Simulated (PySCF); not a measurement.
A geometry optimisation was started from the structure below. Mg2F4, start arrangement: direct bond, ends staggered.

```xyz
6

Mg     0.0000     0.0000    -1.4100
Mg     0.0000     0.0000     1.4100
F      1.7147     0.0000    -2.4000
F     -1.7147     0.0000    -2.4000
F      0.0000     1.7147     2.4000
F      0.0000    -1.7147     2.4000
```
Charge 0, spin multiplicity 1.

The numbers are results of PBE0-D3(BJ)/def2-SVP, restricted, density fitting (PySCF 2.14.0), not measurements.

After 31 energy evaluations the energy has fallen by 702.9 kJ/mol and the atoms rearrange to a network that is planar, 6 bonds (2 F with 1 neighbour, 2 F with 2 neighbours, 2 Mg with 3 neighbours). Against the start: No longer counted as bonds: Mg1–Mg2 (2.82 → 2.90 Å). Newly counted as bonds: Mg1–F5 (4.18 → 1.90 Å), Mg2–F3 (4.18 → 1.90 Å). The end point (D2h): minimum.

Final geometry:
```xyz
6

Mg    -0.5370     0.5799    -1.2069
Mg     0.5832    -0.5484     1.2143
F      0.7534    -0.7146    -0.6747
F     -1.2183     1.2675    -2.6737
F     -0.7080     0.7453     0.6823
F      1.2668    -1.2334     2.6813
```

Bonds are judged by distance (1.2 times the sum of covalent radii, 1.32 for bridging hydrogen, 1.5 where pieces are held stiffly; atoms across a flat four-ring of two O, N, S or halogen bridges, and doubly bridged s-block atoms, are not joined).

The first run, with all its tests and follow-up energies, took about 4 core-minutes (a rough figure).
